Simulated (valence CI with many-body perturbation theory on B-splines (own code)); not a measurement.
## Bh4+: electric-dipole lines

Level of theory: configuration interaction combined with many-body perturbation theory (CI+MBPT): three valence electrons over a frozen Dirac-Fock core [Rn] 5f14, radial functions for each j: 7 s, 7 p, 8 d, 6 f, 4 g, 1 h, with the one-electron correlation potential Σ1, the two-electron term Σ2, the three-electron term Σ3, Breit, model QED; selected CI, second order for the rest, scaled by the run's own slope (own B-spline code, finite nucleus).

No measured levels were compared; by estimate terms of the open shell hold to 2 to 4 % of their energy, and close levels can change places; different configurations can be misplaced against each other by 1,000 to 8,000 cm⁻¹. The list stops below the first excitations out of the core.

Lines 201 to 250 of 600 in falling wavelength, among levels below 26.652 eV, chosen from the strongest by gf and those to the six lowest levels. Wavelengths and rates use the calculated energies, so an error of 2000 cm⁻¹ moves a line at 1003 Å by 2 % and its rate by three times that or more. Electric multipoles are in the length gauge, E1 and E2 with the static RPA response of the core. Weak lines are less certain than strong ones. Lines between different terms over intervals too small for the method are left out, as are lines whose strength nearly cancels. Where a level lies close to another of its J and parity, the split of strength between their lines is uncertain. The highest levels of a list are the least certain.

Levels are named by their leading jj configuration (3d3/2^4 stands for four electrons in 3d with j = 3/2), which in mixed levels can hold well under half, so a name can repeat and another be missing. Letters in brackets count levels of one name in rising energy.

```
λ vac (Å)                          Upper                          Lower   A (s⁻¹)  log gf  Branch %
     1003  (6d3/2 6d5/2 7p1/2) J=7/2 [b]          (6d3/2^2 6d5/2) J=7/2  7.05e+08   -0.07      30.1
     1002     (6d5/2 7s 7p1/2) J=5/2 [b]     (6d3/2 6d5/2 7s) J=5/2 [c]  7.54e+08   -0.17      32.7
     1001     (6d3/2 7s 7p1/2) J=3/2 [a]          (6d3/2^2 6d5/2) J=1/2  2.61e+07   -1.81       2.1
    998.3     (6d5/2 7s 7p1/2) J=5/2 [a]     (6d3/2 6d5/2 7s) J=5/2 [a]  1.68e+08   -0.82       8.6
    998.3          (6d3/2^2 7d5/2) J=7/2  (6d3/2 6d5/2 7p1/2) J=5/2 [b]  3.80e+08   -0.34      12.4
    998.2  (6d3/2 6d5/2 7p3/2) J=3/2 [b]     (6d3/2 6d5/2 7s) J=5/2 [c]  2.01e+08   -0.92       5.2
    997.8          (6d3/2^2 7p3/2) J=7/2          (6d3/2 6d5/2^2) J=9/2  1.22e+08   -0.84       2.2
    997.1          (6d5/2^2 7p1/2) J=7/2      (6d3/2 6d5/2^2) J=7/2 [a]  8.16e+08   -0.01      32.0
    995.5  (6d3/2 6d5/2 7p1/2) J=3/2 [b]          (6d3/2^2 6d5/2) J=1/2  2.64e+07   -1.80       1.1
    994.4      (6d5/2^2 7p3/2) J=7/2 [a]             (6d5/2^2 7s) J=7/2  6.66e+08   -0.10      15.1
    989.8      (6d5/2^2 7p3/2) J=5/2 [a]             (6d5/2^2 7s) J=7/2  5.21e+08   -0.34      13.5
    989.1          (6d5/2^2 7p3/2) J=1/2             (6d3/2 7s^2) J=3/2  7.15e+08   -0.68      10.5
    988.9     (6d5/2 7s 7p1/2) J=5/2 [a]     (6d3/2 6d5/2 7s) J=7/2 [a]  7.28e+08   -0.19      37.3
    988.4  (6d3/2 6d5/2 7p3/2) J=7/2 [b]                (6d5/2^3) J=9/2  9.63e+07   -0.95       1.6
    988.1  (6d3/2 6d5/2 7p3/2) J=5/2 [b]     (6d3/2 6d5/2 7s) J=3/2 [c]  4.47e+08   -0.41       9.4
    986.7          (6d5/2^2 7p1/2) J=3/2          (6d3/2 6d5/2^2) J=1/2  4.94e+08   -0.54      18.6
    986.4      (6d5/2^2 7p3/2) J=5/2 [b]             (6d3/2 7s^2) J=3/2  3.07e+08   -0.57       8.0
    985.6      (6d5/2^2 7p3/2) J=7/2 [b]         (6d5/2^2 7s) J=5/2 [b]  8.95e+08    0.02      14.5
    984.9          (6d5/2^2 7p1/2) J=1/2     (6d3/2 6d5/2 7s) J=3/2 [a]  6.74e+08   -0.71      24.9
    982.1          (6d3/2^2 7p3/2) J=7/2      (6d3/2^2 6d5/2) J=5/2 [b]  1.84e+08   -0.67       3.3
    981.5          (6d5/2^2 7p1/2) J=9/2      (6d3/2 6d5/2^2) J=7/2 [a]  6.17e+07   -1.05       3.0
    981.0  (6d3/2 6d5/2 7p3/2) J=9/2 [a]         (6d3/2 6d5/2 7s) J=9/2  1.33e+08   -0.72       2.9
    980.0  (6d3/2 6d5/2 7p3/2) J=5/2 [d]     (6d3/2 6d5/2 7s) J=7/2 [b]  1.46e+09    0.10      29.5
    979.3  (6d3/2 6d5/2 7p1/2) J=5/2 [b]      (6d3/2^2 6d5/2) J=5/2 [a]  5.63e+08   -0.31      29.3
    978.4      (6d5/2^2 7p3/2) J=7/2 [b]             (6d5/2^2 7s) J=7/2  4.46e+08   -0.29       7.2
    973.6     (6d3/2 7s 7p1/2) J=3/2 [b]             (6d3/2^2 7s) J=5/2  1.47e+09   -0.08      58.7
    972.2  (6d3/2 6d5/2 7p1/2) J=3/2 [b]          (6d3/2^2 6d5/2) J=3/2  4.82e+08   -0.56      20.7
    967.4          (6d5/2^2 7p1/2) J=5/2      (6d3/2 6d5/2^2) J=7/2 [a]  4.21e+08   -0.45      21.5
    967.4  (6d3/2 6d5/2 7p3/2) J=3/2 [c]     (6d3/2 6d5/2 7s) J=3/2 [c]  1.19e+09   -0.17      19.3
    967.0  (6d3/2 6d5/2 7p3/2) J=7/2 [b]     (6d3/2 6d5/2 7s) J=5/2 [b]  5.08e+08   -0.24       8.6
    966.0          (6d3/2^2 7p1/2) J=1/2                (6d3/2^3) J=3/2  1.34e+09   -0.43      66.7
    963.8      (6d5/2^2 7p3/2) J=5/2 [b]         (6d5/2^2 7s) J=5/2 [b]  4.86e+08   -0.39      12.6
    963.6  (6d3/2 6d5/2 7p3/2) J=5/2 [a]     (6d3/2 6d5/2 7s) J=3/2 [a]  1.11e+08   -1.03       1.8
    962.2  (6d3/2 6d5/2 7p3/2) J=9/2 [a]      (6d3/2 6d5/2^2) J=7/2 [b]  1.10e+08   -0.81       2.4
    961.7          (6d5/2^2 7p3/2) J=9/2             (6d5/2^2 7s) J=9/2  5.76e+08   -0.10      10.4
    960.9     (6d3/2 6d5/2 7p3/2) J=11/2                (6d5/2^3) J=9/2  5.04e+08   -0.08      13.5
    960.5         (6d3/2 7s 7p3/2) J=7/2         (6d5/2^2 7s) J=5/2 [a]  8.44e+07   -1.03       2.4
    960.0  (6d3/2 6d5/2 7p3/2) J=1/2 [a]     (6d3/2 6d5/2 7s) J=3/2 [b]  3.68e+08   -0.99       7.0
    957.0      (6d5/2^2 7p3/2) J=5/2 [b]             (6d5/2^2 7s) J=7/2  5.13e+08   -0.37      13.3
    956.6     (6d3/2 7s 7p3/2) J=3/2 [b]             (6d3/2 7s^2) J=3/2  9.03e+08   -0.30       9.4
    954.1          (6d3/2 7p1/2^2) J=3/2          (6d3/2^2 7p1/2) J=3/2  4.42e+08   -0.62      15.0
    954.0     (6d3/2 7s 7p1/2) J=3/2 [b]             (6d3/2^2 7s) J=3/2  1.91e+08   -0.98       7.6
    953.8  (6d3/2 6d5/2 7p3/2) J=3/2 [d]     (6d3/2 6d5/2 7s) J=3/2 [c]  4.00e+08   -0.66       7.0
    953.1             (7s^2 7p1/2) J=1/2         (6d3/2 6d5/2 7s) J=1/2  7.08e+08   -0.71      19.7
    951.5  (6d3/2 6d5/2 7p3/2) J=3/2 [b]     (6d3/2 6d5/2 7s) J=3/2 [b]  3.34e+08   -0.74       8.7
    951.2  (6d3/2 6d5/2 7p3/2) J=1/2 [b]     (6d3/2 6d5/2 7s) J=3/2 [c]  6.42e+08   -0.76      14.2
    949.5     (6d3/2 7s 7p3/2) J=5/2 [a]     (6d3/2 6d5/2 7s) J=7/2 [b]  1.77e+08   -0.84       3.2
    949.2         (6d5/2 7s 7p1/2) J=7/2     (6d3/2 6d5/2 7s) J=7/2 [a]  3.17e+08   -0.47      14.8
    947.3  (6d3/2 6d5/2 7p1/2) J=7/2 [b]      (6d3/2^2 6d5/2) J=5/2 [a]  1.09e+07   -1.93       0.5
    944.1     (6d3/2 7s 7p3/2) J=1/2 [b]             (6d5/2^2 7s) J=3/2  2.93e+08   -1.11       2.5
```

**Question.** How does gf follow from A for the line at 953.8 Å?

**Answer.** gf = 1.4992 × (2J+1)_upper × A / σ², with σ = 104842 cm⁻¹ and 2J+1 = 4: gf = 0.218.

Timing: the calculation behind this took 1.8 min on one thread of Intel Xeon at 2.3 GHz. The host was shared with other jobs.
